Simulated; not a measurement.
Values are calculated unless marked as measured or tabulated.
The cobalt ion Co4+, configuration [Ar] 3d5.

Level of theory: non-relativistic Kohn-Sham, TASK exchange with Perdew-Wang LDA correlation, spin-unpolarised, spherical densities, point nucleus; meta-GGA in the generalised Kohn-Sham scheme (a radial shooting solver on a logarithmic mesh with Libxc functionals).

Energy parts (eV):
part                      energy
total                 -37490.282
kinetic                37449.588
electron-nucleus      -87940.936
Hartree                14545.038
exchange-correlation   -1543.971

Orbitals (lengths in bohr, moments of r in powers of bohr; <r^-3> diverges for s and p1/2; r(90%) holds 90 % of the orbital's charge):
| orbital | occ. | eigenvalue (eV) | <r^-3> | r(90%) | <r> |
|---|---|---|---|---|---|
| 1s | 2 | -7605.016 | - | 0.102 | 0.05701 |
| 2s | 2 | -957.7741 | - | 0.401 | 0.2589 |
| 2p | 6 | -839.3876 | 528.0 | 0.370 | 0.2263 |
| 3s | 2 | -164.6143 | - | 1.15 | 0.7717 |
| 3p | 6 | -127.8896 | 69.83 | 1.22 | 0.7958 |
| 3d | 5 | -66.1196 | 7.501 | 1.41 | 0.8630 |

The highest occupied level is 3d at -66.120 eV. The electron density at the nucleus is 1.335e+04 e/bohr^3. The density falls to 0.001 e/bohr^3 at r = 2.44 bohr. Virial ratio -V/T = 2.00109.

Empty levels of this run are not shown, since the potential may be unsettled where no density lies.

Timing: the calculation behind this took 0.09 s of wall time on one thread (processor not recorded).
